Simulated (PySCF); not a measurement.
Heavy-atom effects in `C[O][Ta+]1234([O]C)([O]C)([O]C)<-[cH]5[cH]->1[cH]->2[cH-]->3[cH]->45`, C9H17O4Ta

Bonds: Ta1-C2, Ta1-C3, Ta1-C4, Ta1-C5, Ta1-C6, Ta1-O12, Ta1-O17, Ta1-O22, Ta1-O27, C2-C3, C2-C6, C3-C4, C4-C5, C5-C6, O12-C13, O17-C18, O22-C23, O27-C28. C2 carries H7; C3 carries H8; C4 carries H9; C5 carries H10; C6 carries H11; C13 carries H14, H15, H16; C18 carries H19, H20, H21; C23 carries H24, H25, H26; C28 carries H29, H30, H31.

Calculated values (PySCF 2.14 with density-fitted X2C routines): GIAO shieldings, PBE/pcSseg-1 (x2c-TZVPall-2c with s functions decontracted on Ta), no solvent, Gaussian nuclear model, structure from GFN1-xTB.

Equivalent atoms are averaged.

Isotropic shieldings, spin-free X2C:
```json
{"atoms": "Ta1", "σ (ppm)": "3997"}
{"atoms": "O12/O17/O22/O27", "σ (ppm)": "76.3"}
{"atoms": "C2/C3/C4/C5/C6", "σ (ppm)": "68.2"}
{"atoms": "C13/C18/C23/C28", "σ (ppm)": "114.6"}
{"atoms": "H7/H8/H9/H10/H11", "σ (ppm)": "25.20"}
{"atoms": "H14/H15/H16/H19/H20/H21/H24/H25/H26/H29/H30/H31", "σ (ppm)": "27.15"}
```

Question: What does spin–orbit coupling add to each value?

Answer: 
| atoms | place against the nearest atom past Zn | spin change | σ, full (ppm) |
| --- | --- | --- | --- |
| Ta1 | itself | +3207 | 7204 |
| O12/O17/O22/O27 | bonded | -5.2 | 71.1 |
| C2/C3/C4/C5/C6 | bonded | +0.3 | 68.5 |
| C13/C18/C23/C28 | 2 bonds away | 0.0 | 114.6 |
| H7/H8/H9/H10/H11 | 2 bonds away | -0.08 | 25.13 |
| H14/H15/H16/H19/H20/H21/H24/H25/H26/H29/H30/H31 | 3 bonds away | -0.39 | 26.76 |

Spin change: spin–orbit X2C less spin-free X2C; at a heavy nucleus it also holds the spin-dependent field terms, which shield all compounds of the element alike (a few ppm at F already). Among H and C the largest spin change is at H14/H15/H16/H19/H20/H21/H24/H25/H26/H29/H30/H31 (3 bonds away): deshielded by 0.39 ppm, so its chemical shift rises against a spin-free estimate.

Question: How much does spin–orbit coupling lower the total energy, and what happens to the HOMO–LUMO gap?

Answer: With screened-nuclear spin–orbit coupling the energy falls by 294.5 eV, nearly all of it in the cores of the heavy atoms; the gap goes from 3.87 to 3.84 eV.

Of two timed runs behind this (inputs of 31 atoms), the shorter took 1.7 min of wall time and the longer 4.8 min, on 2 threads of Intel Xeon 6975P-C. The hosts were shared with other jobs.
